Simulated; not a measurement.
A set of 12 reactions (group exchange), with CCSD(T)/CBS values in kJ/mol:

```csv
reaction,ΔE
`N=C[O][AlH2]` + `CCBr` → `[AlH2][CH2]CBr` + `N=CO`,131.6
`BNC(=C)C` + `CBF` → `CB(C)F` + `BNC=C`,-38.8
`SC#C[TeH]` + `CCF` → `CC(F)[TeH]` + `C#CS`,26.6
`[CH3][Ga]([F])[SeH]` + `[Cl][GeH2][Cl]` → `[Cl][GeH]([Cl])[SeH]` + `[CH3][GaH][F]`,52.5
`CBNBN` + `BN` → `CBBN` + `NBN`,155.1
`[F][SnH2][O]C(F)(F)F` + `C=CCN` → `[NH2][SnH2][F]` + `C=CCOC(F)(F)F`,32.4
`C#[C][AlH][CH3]` + `[SiH3][Te]CCl` → `[CH3][AlH][Te][SiH3]` + `C#CCCl`,-81.0
`[OH][SnH]([OH])[Br]` + `N=C(O)Br` → `[OH][SnH]([Br])[Br]` + `N=C(O)O`,-122.2
`CCO[SiH2]Cl` + `BBr` → `Cl[SiH2]BBr` + `CCO`,123.9
`[CH3][Ge]([NH2])([F])[F]` + `CC1=COC1` → `[CH3][Ge]([CH3])([F])[F]` + `NC1=COC1`,55.0
`O[B-]1(Cl)OC=CC=[O+]1` + `C=N` → `N=CB(O)Cl` + `O=C/C=C\O`,109.6
`OCO` + `BBCl` → `OCBBCl` + H₂O,-48.1
```

Calculated with an electronic-structure code (gas phase, PBE0-D4/def2-TZVP geometries, no zero-point term in ΔE). CCSD(T)/CBS adds triple-zeta CCSD(T) − MP2 to the extrapolated MP2 energy (def2 sets, frozen cores). This one scheme is used for every species. DFT in def2-TZVPP. B3LYP here is the variant with VWN-RPA as its local correlation; programs differ in this. def2 core potentials past Kr. For Br, Ga, Ge, Se, Sn, Te outer-core shells are correlated without core-valence functions, which leaves a few kJ/mol of doubt a bond. Scalar relativity is left out up to krypton. One conformer a species, not always the lowest. Close contacts that the SMILES don't draw, and that count in the energies: B···O 1.69 Å in `OCBBCl`.

Problem. Give the mean, mean absolute and largest difference (level minus CCSD(T)/CBS, kJ/mol) for: PBE-D4, PBE0-D4, B3LYP-D4, ωB97X-V, ωB97M-V, r2SCAN, PBE0, B3LYP, MP2/def2-TZVPP, SCS-MP2/def2-TZVPP, CCSD/def2-TZVPP, MP2/def2-QZVPP, MP2/CBS(def2), CCSD/CBS(def2). (Best estimate.)

Solution. Computed: 
| level | mean | mean absolute | largest |
| --- | --- | --- | --- |
| PBE-D4 | -7.7 | 8.8 | -19.9 |
| PBE0-D4 | -5.9 | 7.1 | -16.1 |
| B3LYP-D4 | -0.4 | 3.7 | 13.5 |
| ωB97X-V | -0.8 | 3.7 | 11.4 |
| ωB97M-V | -1.3 | 3.2 | -6.4 |
| r2SCAN | -2.8 | 4.2 | -8.0 |
| PBE0 | -5.9 | 8.0 | -14.7 |
| B3LYP | -0.5 | 5.4 | 19.9 |
| MP2/def2-TZVPP | 1.8 | 4.5 | 8.7 |
| SCS-MP2/def2-TZVPP | 3.8 | 4.2 | 10.3 |
| CCSD/def2-TZVPP | 1.6 | 3.0 | 10.0 |
| MP2/def2-QZVPP | 1.5 | 3.9 | 8.9 |
| MP2/CBS(def2) | 0.8 | 3.4 | -9.3 |
| CCSD/CBS(def2) | 0.6 | 2.3 | 7.8 |

The largest T1 diagnostic in the set is 0.018, for `O=C/C=C\O` (customary mark 0.02).

CCSD(T)/CBS is a level of theory with its own doubt, and the functionals carry their triple-zeta basis error, so these figures describe this set and don't rank the functionals.

Wall times of runs on species here (3 to 13 atoms): PBE-D4/def2-TZVPP single point (48 runs), 0.25 to 5.5 s each on 2 to 8 threads, plus one NVIDIA H100 GPU for one of the runs; wB97X-V/def2-TZVPP single point (48 runs), 0.5 to 17 s each on 2 to 8 threads, plus one NVIDIA H100 GPU for one of the runs; CCSD(T)/def2-QZVPP single point (10 runs), 1.4 s to 9.2 min each on 2 threads, plus one NVIDIA H100 GPU for 4 of the runs; PBE0-D4/def2-TZVP vibrational analysis (39 runs), 0.8 s to 5.1 min each on 2 to 8 threads, plus one NVIDIA H100 GPU for 2 of the runs. They ran on various AMD EPYC, Arm Neoverse and Intel Xeon processors (where recorded). Some hosts and some GPUs were shared, and the program was a development build.
